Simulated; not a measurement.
Species: Lr V. Configuration: [Hg] 5f13 6p5 7p1 (not the ground configuration). All-electron calculation, scalar-relativistic Kohn-Sham, PBEsol, spin-polarised, spherical densities, point nucleus; open shells are filled with parallel spins first (spin-orbit coupling, left out, can overturn this in heavy ions). Program: a radial shooting solver on a logarithmic mesh with Libxc functionals.

Radial electron density D(r) = 4 pi r^2 rho(r):

| r (bohr) | D(r) (e/bohr) | spin D(r) |
|---|---|---|
| 0.002343 | 96.89 | 0.0000676 |
| 0.003227 | 122.2 | 0.000417 |
| 0.004408 | 143.5 | 0.00132 |
| 0.006022 | 154.9 | 0.00345 |
| 0.008227 | 152.1 | 0.00805 |
| 0.01133 | 138.8 | 0.0170 |
| 0.01548 | 134.2 | 0.0304 |
| 0.02115 | 157.5 | 0.0433 |
| 0.02912 | 198.6 | 0.0412 |
| 0.03978 | 206.3 | 0.0151 |
| 0.05435 | 173.6 | 0.00344 |
| 0.07425 | 175.5 | 0.0737 |
| 0.1023 | 206.3 | 0.173 |
| 0.1397 | 162.0 | 0.246 |
| 0.1908 | 137.9 | 0.454 |
| 0.2607 | 153.2 | 0.305 |
| 0.359 | 87.33 | 0.0305 |
| 0.4905 | 57.04 | 0.785 |
| 0.6701 | 52.70 | 1.17 |
| 0.9155 | 31.48 | 1.57 |
| 1.261 | 15.78 | 1.69 |
| 1.722 | 5.474 | 0.758 |
| 2.353 | 1.168 | 0.429 |
| 3.24 | 0.5021 | 0.464 |
| 4.427 | 0.1498 | 0.149 |
| 6.048 | 0.01060 | 0.0106 |
| 8.262 | 0.0001099 | 0.000110 |

D(r) has 5 maxima, at r = 0.00663, 0.0356, 0.102, 0.243, 0.557 bohr, and minima at 0.0143, 0.0633, 0.176, 0.491 bohr, inside which lie 1.81, 10.69, 30.31, 63.42 electrons.

Run time: the calculation behind this needed 0.38 s (wall time) on one thread (processor not recorded).
